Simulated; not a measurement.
Computed with an electronic-structure code on PBE0-D4/def2-TZVP structures; ΔE is electronic, products minus reactants. CCSD(T)/CBS is the MP2 limit (def2-TZVPP, def2-QZVPP) plus CCSD(T) − MP2 in def2-TZVPP, frozen cores. This one scheme is used for every species. DFT in def2-TZVPP. B3LYP here is the variant with VWN-RPA as its local correlation; programs differ in this. For Se outer-core shells are correlated without core-valence functions, which leaves a few kJ/mol of doubt a bond. Scalar relativity is left out up to krypton. Each species was taken in one conformer, which may not be the lowest.

`C=C(Cl)[SeH]` + `CO[SiH](C)F` → `CO[Si](C)(F)[SeH]` + `C=CCl`  (formal exchange of groups at the Se–C bond)

(1) Is it downhill or uphill in electronic energy at CCSD(T)/CBS, and by how much? (Best estimate.)

(2) What do these levels give: PBE-D4, r2SCAN-D4, PBE0-D4, ωB97M-V, B2PLYP, B3LYP, MP2/def2-TZVPP, SCS-MP2/def2-TZVPP, CCSD/def2-TZVPP, MP2/def2-QZVPP, SCS-MP2/def2-QZVPP, MP2/CBS(def2)? (Best estimate.)

Largest T1 diagnostic among the species: 0.011.

Answers

(1) Computed: Downhill: ΔE = -110.1 kJ/mol.

(2) The program gave: PBE-D4 -106.4, r2SCAN-D4 -110.9, PBE0-D4 -112.0, ωB97M-V -110.6, B2PLYP -104.2, B3LYP -103.7, MP2/def2-TZVPP -103.3, SCS-MP2/def2-TZVPP -100.4, CCSD/def2-TZVPP -106.9, MP2/def2-QZVPP -106.0, SCS-MP2/def2-QZVPP -103.0, MP2/CBS(def2) -108.3 kJ/mol.

From PBE to PBE0 (25 % exact exchange), in def2-TZVPP and without D4, ΔE moves by −5.6 kJ/mol. The D4 term adds −4.1 kJ/mol with B3LYP and −2.7 kJ/mol with PBE0; it sums over pairs of atoms, weighted by their polarisabilities, and B3LYP, whose exchange is more repulsive, gets the larger term.

Wall times of runs on species here (6 to 13 atoms): PBE-D4/def2-TZVPP single point (4 runs), 0.55 to 8.6 s each on 2 to 4 threads, plus one NVIDIA H100 GPU for one of the runs; PBE0-D4/def2-TZVP vibrational analysis (3 runs), 15 s to 2.8 min each on 2 to 4 threads. They ran on various AMD EPYC, Arm Neoverse and Intel Xeon processors. The hosts and some GPUs were shared, so the times are rough. The program was a development build.
